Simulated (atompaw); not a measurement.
# Scattering properties, PAW (atompaw) potential for Ta (Z = 73)

```
Element                 : Ta
Generator               : atompaw 4.2.0.5
Type                    : PAW
Functional              : PBEsol
Relativity              : scalar-relativistic
Frozen core             : [Kr] 4d10 4f14
Valence charge          : 13
Reference configuration : 5s2 5p6 5d3 6s2 6p0
Partial waves           : 5s (bound): rc 1.25 bohr; 6s (bound): rc 2.30 bohr; 5p (bound): rc 2.20 bohr; 6p (bound, empty): rc 2.10 bohr; 5d (bound): rc 2.30 bohr; 5d channel at 1.7 Ry: rc 1.85 bohr
Local potential         : ultrasoft scheme with l = 3 at 0.5 Ry, radius 1.75 bohr
Core correction         : smooth core density matched at 1.40 bohr
Augmentation charge     : besselshape compensation charge, radius 1.90 bohr; PAW radius 2.30 bohr; waves and projectors: custom rrkj gramschmidtortho
```

The phase is arctan(r·u′/u) with u = r·R(r), unwrapped; energies in Ry, scanned from -7 to 5 Ry. A pole is an energy at which the radial function vanishes at the test radius. The pseudo phase is shifted by a multiple of π to meet the all-electron one at the reference energy, and phase errors are pseudo minus all-electron; the curves can meet again beyond the range given. Levels narrower than the energy grid can be missing from the lists of poles.

| channel | radius (bohr) | reference energy (Ry) | poles, all-electron | poles, pseudo | unbroken range about the reference energy with phases within 0.05 rad | phase error 1 Ry above the reference energy (rad) |
| --- | --- | --- | --- | --- | --- | --- |
| s | 2.31 | -0.40 | -5.27, 4.29 | -5.27, 3.62 | below 4.2 | -0.021 |
| p | 2.31 | -0.10 | -2.60 | -2.60 | the whole range | +0.001 |
| d | 2.31 | -0.27 | 0.95 | 0.95 | the whole range | +0.000 |

Phases in the p channel:

```csv
E (Ry),all-electron,pseudo
-7.00,1.387,1.387
-6.76,1.383,1.383
-6.52,1.378,1.378
-6.28,1.372,1.373
-6.04,1.366,1.367
-5.80,1.360,1.360
-5.56,1.352,1.352
-5.32,1.343,1.343
-5.08,1.333,1.333
-4.84,1.321,1.321
-4.60,1.305,1.306
-4.36,1.286,1.286
-4.12,1.258,1.259
-3.88,1.217,1.217
-3.64,1.143,1.143
-3.40,0.967,0.968
-3.16,0.181,0.183
-2.92,-1.228,-1.228
-2.68,-1.529,-1.529
-2.44,-1.633,-1.633
-2.20,-1.689,-1.689
-1.96,-1.727,-1.727
-1.72,-1.757,-1.756
-1.48,-1.783,-1.783
-1.24,-1.808,-1.808
-1.00,-1.833,-1.833
-0.76,-1.860,-1.860
-0.52,-1.889,-1.889
-0.28,-1.923,-1.923
-0.04,-1.964,-1.964
0.20,-2.013,-2.013
0.44,-2.075,-2.075
0.68,-2.157,-2.156
0.92,-2.268,-2.267
1.16,-2.427,-2.424
1.40,-2.655,-2.649
1.64,-2.972,-2.961
1.88,-3.346,-3.330
2.12,-3.691,-3.673
2.36,-3.951,-3.934
2.60,-4.131,-4.116
2.84,-4.257,-4.244
3.08,-4.348,-4.335
3.32,-4.415,-4.404
3.56,-4.467,-4.456
3.80,-4.508,-4.498
4.04,-4.542,-4.532
4.28,-4.570,-4.560
4.52,-4.594,-4.584
4.76,-4.615,-4.605
5.00,-4.633,-4.623
```

The atompaw run behind this took 27 s on one thread (processor not recorded).
